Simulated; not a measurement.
Consider the redistribution: `C[SiH2]N[SiH2]O` + `Cl[SiH2][S][GeH3]` → `O[SiH2][S][GeH3]` + `C[SiH2]N[SiH2]Cl`.

Gas-phase electronic energies from the program, PBE0-D4/def2-TZVP geometries. CCSD(T)/CBS is the MP2 limit (def2-TZVPP, def2-QZVPP) plus CCSD(T) − MP2 in def2-TZVPP, frozen cores. For Ge outer-core shells are correlated without core-valence functions, which leaves a few kJ/mol of doubt a bond. Scalar relativity is left out up to krypton. Each species was taken in one conformer, which may not be the lowest.

```tsv
species	CCSD(T)/CBS(def2) energy (Eh)
`C[SiH2]N[SiH2]O`	-751.62152
`Cl[SiH2][S][GeH3]`	-3225.84041
`O[SiH2][S][GeH3]`	-2841.83791
`C[SiH2]N[SiH2]Cl`	-1135.62590
```

(1) Work out ΔE.

Largest T1 diagnostic among the species: 0.012.

## Answers

(1) ΔE = (-2841.83791) + (-1135.62590) − (-751.62152) − (-3225.84041) = -0.00188 Eh = -4.9 kJ/mol.

At CCSD(T), def2-SVP lies −3.4 kJ/mol from the extrapolated value and def2-TZVPP −0.4 kJ/mol. Leaving LDA and LC-ωPBE aside and taking each functional with its dispersion term where it has one, the values, not all of them listed here, spread over 2.9 kJ/mol, from BLYP-D4 to PBE-QIDH.

Wall-clock times of runs on species here (9 to 14 atoms): BLYP-D4/def2-TZVPP single point (4 runs), 1.2 to 3 s each; CCSD(T)/def2-TZVPP single point (4 runs), 73 s to 16 min each. They ran on 4 threads of various Arm Neoverse and Intel Xeon processors (where recorded). Some hosts were shared with other jobs. The program was a development build.
